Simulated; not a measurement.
The numbers below are computed, except where a source is named.
Polarisability of the lawrencium ion Lr2+, [Rn] 5f14 7s1, at imaginary frequency. Code: a radial shooting solver on a logarithmic mesh with Libxc functionals. Model: scalar-relativistic Kohn-Sham, PBE, spin-unpolarised, spherical densities, finite nucleus; Fermi nuclear charge, rms radius 5.95 fm (estimated from 0.836 A^(1/3) + 0.57 fm). Response by self-consistent Sternheimer equations with the Hartree and adiabatic LDA kernel, the relativistic mass of each level held fixed and spin-orbit coupling left out.

| w (hartree) | alpha1(iw) (bohr^3) | alpha2(iw) (bohr^5) |
|---|---|---|
| 0.00266 | 23.71 | 304.3 |
| 0.0143 | 23.66 | 300.4 |
| 0.0360 | 23.36 | 280.9 |
| 0.0697 | 22.43 | 235.6 |
| 0.118 | 20.46 | 177.1 |
| 0.186 | 17.32 | 127.4 |
| 0.280 | 13.60 | 91.79 |
| 0.413 | 10.17 | 65.36 |
| 0.605 | 7.474 | 44.59 |
| 0.892 | 5.436 | 28.73 |
| 1.35 | 3.803 | 17.39 |
| 2.12 | 2.425 | 9.639 |
| 3.59 | 1.313 | 4.553 |
| 6.94 | 0.5300 | 1.601 |
| 17.5 | 0.1210 | 0.3137 |

Static values: alpha1 = 23.72 bohr^3 (3.514 angstrom^3; uncoupled 38.31), alpha2 = 304.4 bohr^5, alpha3 = 1792 bohr^7. C6 = 168.2, C8 = 6676, triple-dipole C9 = 2549 atomic units. One-pole (London) frequency 4 C6 / (3 alpha1^2) = 0.399 hartree, against 0.670 for minus the highest occupied eigenvalue.

Run time: the run behind this took 1.2 s of wall time on one thread (processor not recorded).
